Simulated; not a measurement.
Start from `OCc1ccccc1` and change one atom or group to get `C=COCc1ccccc1`.

PBE0-D4/def2-TZVP geometries, multiplicity 1. Each molecule was computed in one conformer, which needn't be the lowest.

```tsv
property	`OCc1ccccc1`
HOMO–LUMO gap (ωB97M-V/def2-TZVPP) / eV	10.85
HOMO–LUMO gap (PBE0/def2-TZVPP) / eV	6.78
HOMO energy (PBE0/def2-TZVPP) / eV	-7.13
LUMO energy (B3LYP/def2-TZVPP) / eV	-0.55
HOMO energy (B3LYP/def2-TZVPP) / eV	-6.91
HOMO–LUMO gap (PBE/def2-TZVPP) / eV	4.77
```

Question: What does the change do to each property? (Estimate.)

Answer: The calculation gave: 
```csv
property,`C=COCc1ccccc1`,shift
HOMO–LUMO gap (ωB97M-V/def2-TZVPP) / eV,10.28,-0.57
HOMO–LUMO gap (PBE0/def2-TZVPP) / eV,6.01,-0.77
HOMO energy (PBE0/def2-TZVPP) / eV,-6.51,0.62
LUMO energy (B3LYP/def2-TZVPP) / eV,-0.68,-0.13
HOMO energy (B3LYP/def2-TZVPP) / eV,-6.29,0.62
HOMO–LUMO gap (PBE/def2-TZVPP) / eV,3.87,-0.90
```

With PBE0 the HOMO rises by 0.62 eV and the LUMO falls by 0.15 eV, so the gap narrows by about 0.77 eV. PBE moves the HOMO by 0.73 eV and ωB97M-V by 0.45 eV.

B3LYP here is the variant with VWN-RPA as its local correlation; programs differ in this.

Positive LUMOs are unbound, so they and the gaps depend on the basis.

Wall times of runs on species here (16 to 20 atoms): PBE0-D4/def2-TZVPP single point (2 runs), 2.7 to 7.5 s each on one NVIDIA H100 GPU, with 2 to 6 threads; PBE0-D4/def2-TZVP vibrational analysis, 9 min on one NVIDIA H100 GPU, with 2 threads. The processor was AMD EPYC 7R13 (where recorded). Some hosts and some GPUs were shared, and the program was a development build.
